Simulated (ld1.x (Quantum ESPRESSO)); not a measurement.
# Pseudopotential generation for tungsten (W): RRKJ, LDA (PZ), scalar-relativistic.

- Element: tungsten
- Generator: ld1.x (Quantum ESPRESSO) 7.5
- Type: norm-conserving RRKJ (Kleinman–Bylander form)
- Functional: LDA (PZ)
- Relativity: scalar-relativistic
- Frozen core: [Kr] 4d10 4f14
- Valence charge: 14
- Reference configuration: 5s2 5p6 5d4 6s1.5 6p0.5
- Partial waves: 5s (bound): rc 1.75 bohr; 5p (bound): rc 1.45 bohr; 5d (bound): rc 1.70 bohr
- Local potential: all-electron potential smoothed inside 1.75 bohr (lloc = -2)
- Core correction: none

Occupied shells without a wave of their own: 6p, 6s. They enter only through the test configuration that unscreens the potential.

All-electron outer shells of the reference configuration (LDA (PZ), scalar-relativistic, ld1.x):

```
shell  level (eV)  outermost node (bohr)  outermost maximum (bohr)
   4d     -239.08                   0.22                      0.45
   5s      -80.12                   0.53                      0.96
   5p      -44.21                   0.57                      1.09
   4f      -34.29                      –                      0.43
   6s       -6.47                   1.28                      2.61
   5d       -5.42                   0.63                      1.50
   6p       -1.90                   1.53                      3.65
```

Calculated quality:

```
Cutoffs needed           : 70 Ry and 110 Ry (the cutoffs (Ry, on a coarse ladder) from which the occupation-weighted sum of valence levels, in a spherical-Bessel basis at the reference potential, stays within 10 and 1 mRy of its value at 400 Ry)
Ghost test               : no extra level below or beside the all-electron valence levels (s, p, d, f tested) (spherical-Bessel basis up to 400 Ry, 20 bohr box)
Largest excitation error : -5900 meV (all-electron minus pseudo) for 5s2 5p6 5d2 6s0 6p0, out of 7 test configurations
```

The potential misses its own reference levels by up to 1.6 eV, so it is not fit for use.

Generation and tests took about 2.5 s on one core of a shared server CPU.
